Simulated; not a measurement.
Kinetic energies: the exact non-interacting value of the Kohn-Sham orbitals and orbital-free approximations, as 100 (|E| - |E exact|)/|E exact|, negative where the magnitude is too small. Species: Ne3+ [He] 2s2 2p3; Ra [Rn] 7s2; Sr2+ [Kr]. All-electron calculation, non-relativistic Kohn-Sham, PBE, spin-polarised, spherical densities, point nucleus. Program: a radial shooting solver on a logarithmic mesh with Libxc functionals. Every spin shell is full or empty, so the densities are truly spherical. Functionals are evaluated on that one density, not self-consistently.

functional,Ne3+,Ra,Sr2+
exact (hartree),124.031,23093.3,3130.71
Thomas-Fermi,-8.63,-4.46,-5.76
von Weizsacker,-24.41,-65.72,-54.46
TF + vW,+66.96,+29.82,+39.78
TF + vW/5,+6.49,+2.40,+3.35
LC94,+0.12,+0.04,+0.06
APBEK,+0.20,+0.06,+0.13
revAPBEK,+0.77,+0.19,+0.34
Thakkar,+0.12,-0.79,-0.48
LKT,+41.34,+15.36,+21.35
PG1,+34.78,+11.96,+16.86
DePristo-Kress,-0.51,-0.19,-0.06
Ernzerhof,+1.10,-0.45,-0.37

Timing: 3 timed runs behind this took 0.14 to 0.45 s of wall time each, on one thread of Arm Neoverse N1. The hosts were shared with other jobs.
